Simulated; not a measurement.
All-electron atom: Eu in [Xe] 4f7 6s2. All-electron calculation, Dirac Kohn-Sham, PBEsol, spin-unpolarised, spherical densities, point nucleus; open shells are shared between the two j in proportion to 2j + 1. Program: a radial shooting solver on a logarithmic mesh with Libxc functionals.

Normalised radial functions P(r) = r R(r) (large component), r in bohr:

```
   r/bohr * 5p1/2, o 4f5/2 (the largest magnitude, 1.03, reaches the edge; | marks zero, & curves that meet)
 0.001087                             &
 0.001266                             &
 0.001485                             &
 0.001729                             &
 0.002013                             &
 0.002362                             &
  0.00275                             &
 0.003201                             &
 0.003757                             &
 0.004373                             &
 0.005132                             o*
 0.005975                             o*
 0.006956                             o*
 0.008162                             o*
 0.009502                             o*
  0.01106                             o *
  0.01298                             o *
  0.01511                             o *
  0.01774                             o  *
  0.02065                             o   *
  0.02404                             o   *
  0.02821                             o    *
  0.03284                             o    *
  0.03853                             o     *
  0.04486                             o     *
  0.05222                             o    *
  0.06129                             o    *
  0.07135                             |o *
  0.08306                             |o*
  0.09747                            *| o
   0.1135                         *   |  o
   0.1332                       *     |   o
    0.155                     *       |    o
   0.1805                     *       |      o
   0.2118                      *      |         o
   0.2465                          *  |            o
    0.287                             | *              o
   0.3368                             |      *            o
   0.3921                             |          *           o
   0.4601                             |           *             o
   0.5357                             |         *                o
   0.6236                             |    *                     o
   0.7318                          *  |                         o
    0.852                  *          |                       o
   0.9998           *                 |                    o
    1.164      *                      |                 o
    1.355     *                       |              o
     1.59      *                      |           o
    1.851          *                  |        o
    2.155              *              |      o
    2.529                   *         |    o
    2.944                       *     |   o
    3.455                          *  |  o
    4.022                           * | o
    4.682                            *|o
    5.495                             *o
    6.397                             &
    7.447                             &
    8.739                             &
    10.17                             &
    11.94                             &
     13.9                             &
```

5p1/2: eigenvalue -26.473 eV, 3 radial nodes at r = 0.0919, 0.274, 0.694 bohr, <r> = 1.56 bohr, 90 % of the charge inside 2.30 bohr. 4f5/2: eigenvalue -3.101 eV, 0 radial nodes, <r> = 0.966 bohr, 90 % of the charge inside 1.70 bohr.

Run time: the calculation behind this took 0.15 s on one thread (processor not recorded).
